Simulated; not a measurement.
Rb4+, configuration [Ar] 3d10 4s2 4p2 4d1 (not the ground configuration). Method: scalar-relativistic Kohn-Sham, exchange-only PBE, spin-polarised, spherical densities, finite nucleus; open shells are filled with parallel spins first (spin-orbit coupling, left out, can overturn this in heavy ions); Fermi nuclear charge, rms radius 4.2036 fm; computed with a radial shooting solver on a logarithmic mesh with Libxc functionals.

X-ray form factor f0, the Fourier transform of the density (f0(0) = 33):

sin(theta)/lambda (1/angstrom)  f0 (electrons)
0.05                                    32.644
0.1                                     31.649
0.15                                    30.202
0.2                                     28.521
0.25                                    26.786
0.3                                     25.109
0.4                                     22.091
0.5                                     19.492
0.6                                     17.182
0.8                                     13.230
1                                       10.253
1.25                                     7.888
1.5                                      6.570
2                                        5.186

Timing: the calculation behind this took 0.22 s of wall time on one thread (processor not recorded).
